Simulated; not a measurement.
Cartesian coordinates (Å):
SMILES: SCSC
```xyz
10

C      1.5130    -0.2992    -0.4025
S      0.2750     0.9586    -0.8037
C     -0.9296     0.6532     0.5106
S     -1.7578    -0.9761     0.5128
H      2.2675    -0.2610    -1.1866
H      1.0547    -1.2869    -0.3889
H      1.9846    -0.0918     0.5582
H     -0.4535     0.7294     1.4883
H     -1.6685     1.4477     0.4304
H     -2.2853    -0.8738    -0.7185
```
Charge 0, multiplicity 1.

Level of theory: frozen-core CCSD(T)/cc-pVTZ // B3LYP-D3(BJ)/def2-TZVP run with an electronic-structure code.

The HF energy comes out as -874.34555 Ha and the MP2 correlation energy is -0.70997 Ha.

**Question.** Estimate the CCSD correlation energy, the (T) correction, the total energy and the T1 diagnostic.

**Answer.** 
| Item | Value |
|---|---|
| CCSD correlation energy | -0.76310 Ha |
| (T) correction | -0.03394 Ha |
| CCSD(T) total energy | -875.14259 Ha |
| T1 diagnostic | 0.010 |
